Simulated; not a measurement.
Computed with an electronic-structure code on PBE0-D4/def2-TZVP structures; ΔE is electronic, products minus reactants. CBS: MP2 limit from def2 TZ/QZ plus the TZ coupled-cluster correction, frozen cores. DFT in def2-TZVPP. B3LYP here is the variant with VWN-RPA as its local correlation; programs differ in this. HSE06 is defined as in plane-wave codes. One conformer a species, not always the lowest.

Consider the ligand exchange at a B–C bond: `BC(=C)C[SiH3]` + `C[SiH](S)Cl` → `BS[SiH](C)Cl` + `C=CC[SiH3]`.

| level | ΔE (kJ/mol) | difference from CCSD(T)/CBS |
| --- | --- | --- |
| LDA (SPW92) | -73.9 | -3.9 |
| PBE-D4 | -73.8 | -3.8 |
| BLYP-D4 | -68.8 | 1.2 |
| r2SCAN-D4 | -73.4 | -3.4 |
| B97M-V | -70.8 | -0.8 |
| PBE0-D4 | -72.3 | -2.3 |
| B3LYP-D4 | -68.4 | 1.6 |
| r2SCANh-D4 | -73.0 | -3.0 |
| r2SCAN0-D4 | -72.4 | -2.4 |
| HSE06-D4 | -72.3 | -2.3 |
| BHLYP-D4 | -67.0 | 3.0 |
| CAM-B3LYP-D4 | -67.7 | 2.3 |
| ωB97M-V | -69.0 | 1.0 |
| PBE-QIDH | -72.1 | -2.1 |
| PBE | -74.4 | -4.4 |
| BLYP | -70.1 | -0.1 |
| r2SCAN | -73.5 | -3.5 |
| PBE0 | -72.8 | -2.8 |
| B3LYP | -69.3 | 0.7 |
| r2SCANh | -73.2 | -3.2 |
| r2SCAN0 | -72.6 | -2.6 |
| HSE06 | -72.8 | -2.8 |
| BHLYP | -67.2 | 2.8 |
| CAM-B3LYP | -68.2 | 1.8 |
| LC-ωPBE | -72.8 | -2.8 |
| RPA@PBE/def2-TZVPP | -66.6 | 3.4 |
| HF/def2-SVP | -64.3 | 5.7 |
| MP2/def2-SVP | -73.9 | -3.9 |
| CCSD/def2-SVP | -73.5 | -3.5 |
| CCSD(T)/def2-SVP | -74.5 | -4.5 |
| HF/def2-TZVPP | -63.5 | 6.5 |
| MP2/def2-TZVPP | -71.1 | -1.1 |
| SCS-MP2/def2-TZVPP | -68.6 | 1.4 |
| CCSD(T)/def2-TZVPP | -70.0 | 0.0 |
| HF/def2-QZVPP | -62.8 | 7.2 |
| MP2/def2-QZVPP | -70.8 | -0.8 |
| SCS-MP2/def2-QZVPP | -68.4 | 1.6 |
| HF/CBS(def2) | -62.7 | 7.3 |
| MP2/CBS(def2) | -71.1 | -1.1 |
| CCSD/CBS(def2) | -68.7 | 1.3 |
| CCSD(T)/CBS | -70.0 | 0 |

Largest T1 diagnostic among the species: 0.012.

Leaving LDA and LC-ωPBE aside and taking each functional with its dispersion term where it has one, the values spread over 6.7 kJ/mol, from PBE-D4 to BHLYP-D4. At CCSD(T), def2-SVP lies −4.5 kJ/mol from the extrapolated value and def2-TZVPP −0.0 kJ/mol. In def2-TZVPP, CCSD(T) changes the Hartree–Fock value by −6.5 kJ/mol (the triples alone add −1.3 kJ/mol) and MP2 changes it by −7.6 kJ/mol.

CCSD(T)/CBS has its own doubt, a few kJ/mol and more with outer-core shells, so smaller differences from it don't rank the levels.

Wall-clock times of runs on species here (9 to 14 atoms): BLYP-D4/def2-TZVPP single point (4 runs), 1.6 to 2.7 s each on 2 to 4 threads; PBE-D4/def2-TZVPP single point (4 runs), 2.2 to 3.4 s each on 2 to 4 threads; HSE06-D4/def2-TZVPP single point, 4.5 s on 2 threads; r2SCANh-D4/def2-TZVPP single point (4 runs), 2.9 to 6.5 s each on 2 to 4 threads; MP2/def2-QZVPP single point (4 runs), 21 to 35 s each on 2 to 4 threads; PBE0-D4/def2-TZVP vibrational analysis (4 runs), 1.8 to 3.2 min each on 2 to 4 threads. They ran on various Arm Neoverse and Intel Xeon processors (where recorded). Some hosts were shared with other jobs. The program was a development build.
